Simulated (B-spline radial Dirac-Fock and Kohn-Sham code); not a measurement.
## Auger decay of the N5 hole in Lv

System: the free livermorium atom, [Rn] 5f14 6d10 7s2 7p4 (predicted ground configuration).

Calculated with a B-spline atomic structure program, using one-electron (LDA, Dirac) transition rates at Dirac-Fock energies. Kinetic energies are configuration averages from the vacuum level; the two-hole energies are estimated from single-hole states.

```tsv
transition	kinetic energy (eV)	width (meV)	share (%)
N5-N6O5	156.2	853	11.4
N5-N7O4	159.3	1080	14.3
N5-N7O5	198.6	1710	22.7
N5-N7P1	359.3	281	3.7
N5-N7P2	408.3	281	3.7
N5-N7O6	421.1	234	3.1
N5-N7O7	430.4	315	4.2
N5-N7P3	–	194	2.6
N5-N7P5	543.2	203	2.7
N5-O5O7	1260.5	227	3.0
```

A dash stands for an energy that rests on an unreliable hole state.

Coster-Kronig rates are the weakest part of this model and often come out 1.5 to 2.5 times too large. The listed channels hold 72 % of the non-radiative rate. Summed by principal shells, of 7.51 eV in all: NNO 57.6 %, NOO 20.2 %, NNP 16.7 %, NOP 4.0 %, NNQ 1.2 %.
